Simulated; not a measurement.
Molecule: C2H10Si2, charge 0, multiplicity 1. SMILES: [SiH3]CC[SiH3]
Geometry from a B3LYP-D3(BJ)/def2-TZVP optimisation:
```
C
H 1 1.0945
H 1 1.0945 2 105.86
C 1 1.5423 2 110.33 3 -119.36
H 4 1.0945 1 110.33 2 180.00
H 4 1.0945 5 105.86 1 -119.36
Si 1 1.8824 2 108.49 3 116.27
H 7 1.4839 1 111.28 2 -57.28
H 7 1.4840 8 108.74 1 -121.17
H 7 1.4840 8 108.74 9 -117.67
Si 4 1.8824 5 108.49 6 -116.27
H 11 1.4839 4 111.28 5 57.28
H 11 1.4840 12 108.74 4 121.17
H 11 1.4840 12 108.74 13 117.67
```

Quantity: atomisation energy (electronic, to ground-state atoms), in kJ/mol. Cores are frozen in the correlated levels unless marked. Open shells are spin-unrestricted. Spin-orbit coupling is left out. Non-relativistic. The coupled-cluster limit lacks core correlation, which all-electron functionals hold. CBS(X,Y): correlation extrapolated as X^-3; Hartree-Fock from the larger set.

| level | program | atomisation energy (kJ/mol) |
|---|---|---|
| HF/cc-pV(Q+d)Z | unnamed code | 3642.8 |

### Question
Predict the CCSD(T)/CBS(aug-cc-pV(T+d)Z,aug-cc-pV(Q+d)Z) result.

### Answer
4723.6 kJ/mol
